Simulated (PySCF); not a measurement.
Al(Cl)(Me)(SeH) (CH₄AlClSe), SMILES [Al]([SeH])([CH3])[Cl]. Heavy atoms are numbered as in [Al:1]([Cl:2])([CH3:3])[SeH:7]. Hydrogens are named by the atom that carries them.

Geometry: B3LYP-D3(BJ)/def2-SVP. The structure was generated by enumeration; whether it is a known compound was not checked. One conformer was computed; it need not be the lowest.

Computed with PBE/def2-TZVP (PySCF).

ESP charges are fitted to the potential on shells at 1.4 to 2.0 van der Waals radii. Atomic charges (e), one atom of each kind:

| atom | meta-Löwdin | ESP fit | Löwdin | Mulliken | IAO |
|---|---|---|---|---|---|
| Al1 | 0.70 | 0.59 | -0.48 | 0.47 | 0.83 |
| Cl2 | -0.32 | -0.23 | 0.29 | -0.24 | -0.34 |
| C3 (CH3) | -0.65 | -0.81 | -0.49 | -0.54 | -0.81 |
| H on C3 | 0.14 | 0.21 | 0.15 | 0.15 | 0.17 |
| Se7 (SeH) | -0.24 | -0.29 | 0.17 | -0.25 | -0.26 |
| H on Se7 | 0.08 | 0.13 | 0.07 | 0.12 | 0.07 |
